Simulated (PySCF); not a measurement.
No²⁺: ionisation energy

No²⁺ [Rn] 5f14 → No³⁺ [Rn] 5f13 [5f5/2^6 5f7/2^7, M_J = 7/2], as a difference of total energies. Calculation: PySCF 2.14, in dyall-v2z; the two-component X2C-1e Hamiltonian. Correlated levels: [Kr] 4d10 4f14 frozen; the 180 highest virtual spinors dropped. "Screened" scales the spin-orbit matrix elements by Boettger's factors to mimic the two-electron term; Breit and QED terms are absent.

| method | ionisation energy (eV) |
| --- | --- |
| GHF (spin-free) | 24.934 |
| GMP2 (spin-free) | 28.894 |
| GHF (screened spin-orbit) | 23.603 |
| GMP2 (screened spin-orbit) | 27.552 |

The spin-free rows lack the spin-orbit shift.

**Question.** Which method comes closest to the reference value, and which is furthest?

**Answer.** The reference is 25.8 ± 0.4 eV (semi-empirical (NIST evaluation); NIST Atomic Spectra Database, ionization energies). Closest: GHF (spin-free) (error -0.866 eV); furthest: GMP2 (spin-free) (error 3.094 eV).
